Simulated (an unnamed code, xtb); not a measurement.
One start relaxed at several levels (xtb for GFN2-xTB, else the unnamed code in def2-TZVP; the unnamed code runs restricted): FH3O2Si2, drawn as F[SiH]1O[SiH2]O1.

```xyz
8

F      0.7703     1.0726    -2.1120
Si    -0.2204     0.8674    -0.7624
Si     0.1828    -0.8769     0.8156
O     -0.7460    -0.7599    -0.6234
O      0.7094     0.7508     0.6747
H     -1.3233     1.8338    -0.6505
H     -0.6731    -1.0671     1.9965
H      1.3001    -1.8209     0.6614
```
Charge 0, spin multiplicity 1.

Bonds are judged by distance (1.2 times the sum of covalent radii, 1.32 for bridging hydrogen, 1.5 where pieces are held stiffly; atoms across a flat four-ring of two O, N, S or halogen bridges, and doubly bridged s-block atoms, are not joined).

```csv
level,first stationary point,lowering from it (kcal/mol),final structure,point group,F–Si bonds (Å),O–Si bonds (Å),Si–H bonds (Å),lowest mode (cm⁻¹),"rough cost (core-s, shared machine)"
GFN2-xTB,minimum,0.0,same bonds,Cs,1.589,1.653 to 1.677,1.430 to 1.443,146,-
PBE,minimum,0.0,same bonds,Cs,1.598,1.678 to 1.698,1.477 to 1.489,152,100
PBE0,minimum,0.0,same bonds,Cs,[?],[?],[?],[?],200
```

Question: Estimate the withheld PBE0 entries.

Answer: 
- PBE0, F–Si bonds (Å): 1.579
- PBE0, O–Si bonds (Å): 1.658 to 1.678
- PBE0, Si–H bonds (Å): 1.467 to 1.478
- PBE0, lowest mode (cm⁻¹): 159

GFN2-xTB: Another start of this set ends 8.05 kcal/mol lower at this level (O=[SiH]O[SiH2]F; C1).
